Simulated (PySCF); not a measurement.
Isomers of C3H12AlAs and their computed core-level spectra.

Level of theory: PySCF, delta-SCF UKS SCAN, pcX-2 on the ionised atom, pcseg-1 elsewhere, spin-free X2C. Geometries: PBE0-D3(BJ)/def2-SVP; isolated species, one conformer each.

Line lists (1s up to Mg, 2p3/2 beyond, nothing for Al or As; areas count atoms within a level, one atom standing for each set equivalent by bonding):
1. C 1s: 289.04 (area 1), 290.17 (area 1), 290.34 (area 1) eV
2. C 1s: 290.69 (area 1), 291.14 (area 1), 291.16 (area 1) eV
3. C 1s: 289.01 (area 1), 289.05 (area 1), 290.17 (area 1) eV

Structures:
A. `CCC[AsH2+][AlH3-]`
B. `[AlH2-]([AsH3+])[CH2]CC`
C. `C[CH2][Al@@H-]([CH3])[AsH3+]`

Question: Which list belongs to which compound?

Answer: 
- 1 = B: another candidate has the same counts of sites, so positions decide. C 1s: 289.04 chain CH2 carbon, 290.17 chain CH2 carbon, 290.34 methyl carbon.
- 2 = A: another candidate has the same counts of sites, so positions decide. C 1s: 290.69 methyl carbon, 291.14 chain CH2 carbon, 291.16 chain CH2 carbon.
- 3 = C: another candidate has the same counts of sites, so positions decide. C 1s: 289.01 chain CH2 carbon, 289.05 methyl carbon, 290.17 methyl carbon.

Run times: 3 timed runs behind this (inputs of 17 atoms) took 46 s to 1.8 min of wall time each, on one thread of Arm Neoverse N1 or Arm Neoverse V2 (where recorded). Some hosts were shared with other jobs.
